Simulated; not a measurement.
O IV, 5 electrons, occupied as [He] 2s1 2p2 (not the ground configuration).

Method: scalar-relativistic Kohn-Sham, XLYP, spin-polarised, spherical densities, finite nucleus; open shells are filled with parallel spins first; Fermi nuclear charge, rms radius 2.6991 fm; computed with a radial shooting solver on a logarithmic mesh with Libxc functionals.

Energy parts (Ry):
| part | energy |
|---|---|
| total | -142.02485 |
| kinetic | 142.07718 |
| electron-nucleus | -314.12296 |
| Hartree | 44.08159 |
| exchange-correlation | -14.06067 |

Orbitals (lengths in bohr, moments of r in powers of bohr):
\begin{tabular}{lrrr}
orbital & occ. & eigenvalue (Ry) & <1/r> \\ \hline
1s up & 1 & -43.11465 & 7.647 \\
1s down & 1 & -42.88726 & 7.659 \\
2s up & 1 & -5.98924 & 1.504 \\
2p up & 2 & -4.91994 & 1.412 \\
\end{tabular}

The highest occupied level is 2p up at -66.939 eV. The density falls to 0.001 e/bohr^3 at r = 2.33 bohr. The electron density at the nucleus is 318.7 e/bohr^3 (large components only). Spin moment in Bohr magnetons: 3.

Empty levels of this run are not shown, since the potential may be unsettled where no density lies.

Cost: the run behind this took 0.16 s on one thread (processor not recorded).
